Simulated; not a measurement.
Breaking the Pb1–H2 bond in H3NPb (SMILES [NH2][PbH]) (multiplicity 1 held, fragments rigid). Energies count from the point at 1.865 Å.
Geometry at that point (charge 0, multiplicity 1):
```csv
atom,x (Å),y (Å),z (Å)
Pb,-0.0569,0.1346,0.1663
H,-0.7454,1.2445,-1.1645
N,0.5644,-1.2798,-1.2998
H,0.4288,-1.1744,-2.2940
H,1.0352,-2.1459,-1.0822
```

Restricted levels (R-, RO-) in cc, def2 and unpolarised 6-31G sets keep to the state of the molecule at rest. Unrestricted levels (U-) break spin symmetry where that is lower. Curves can end on different states.

Cores are frozen in the correlated methods. Filled d and f shells under p-block atoms count as core.

Codes used: unnamed code (Gaussian basis) for Hartree–Fock, density functionals and correlated methods. Values without a source in brackets are computed. In def2 rows elements past Kr take small-core potentials, without spin–orbit coupling.

Q: One of these levels gives 3.142 eV for the energy at R = 5.967 Å. Name it.
A) U-MP2/def2-SVP
B) R-CCSD(T)/def2-SVP
C) R-CCSD/def2-SVP
D) R-SCS-MP2/def2-SVP

A: D, R-SCS-MP2/def2-SVP. The others give 2.287 (U-MP2/def2-SVP), 2.705 (R-CCSD/def2-SVP), 1.868 (R-CCSD(T)/def2-SVP). This far out, restricted coupled cluster breaks down: R-CCSD ends too high and R-CCSD(T) falls too low, which is a failure of the method and not the bond's true energy.

Doubts at one or more of the structures used: a spin-contaminated determinant (U-MP2/def2-SVP); a restricted determinant that unrestricted orbitals would lower (R-SCS-MP2/def2-SVP, R-CCSD/def2-SVP, R-CCSD(T)/def2-SVP); other coupled-cluster roots lie near (R-CCSD/def2-SVP, R-CCSD(T)/def2-SVP); T1 above 0.05 (R-CCSD/def2-SVP, R-CCSD(T)/def2-SVP).

The program is a quantum-chemistry and plane-wave code.
